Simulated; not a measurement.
The gradient vanishes at this geometry of [YH2]+.

```xyz
3

Y      0.0000     0.0000     0.0000
H      0.0000     0.0000     2.0029
H      0.0000     0.0000    -2.0029
```
Charge +1, spin multiplicity 1.

Question: Minimum or saddle, according to CCSD(T)/def2-TZVP with def2 ECPs, restricted, no frozen orbitals?

Answer: Saddle of order 2, 787i, 787i cm⁻¹. Vibrational wavenumbers (cm⁻¹): 787i, 787i, 1418, 1636. The lowest imaginary mode moves mainly H2, H3. Stepping along it and relaxing lowers the energy by 95.6 kJ/mol: the bonds are kept, in a shape that is bent, 107° (that point against this one: H–Y 1.90 against 2.00 Å; sorted bond angles differing by up to 73°), and the point group is then C2v (minimum). Frozen orbitals beyond the core potentials: 0.
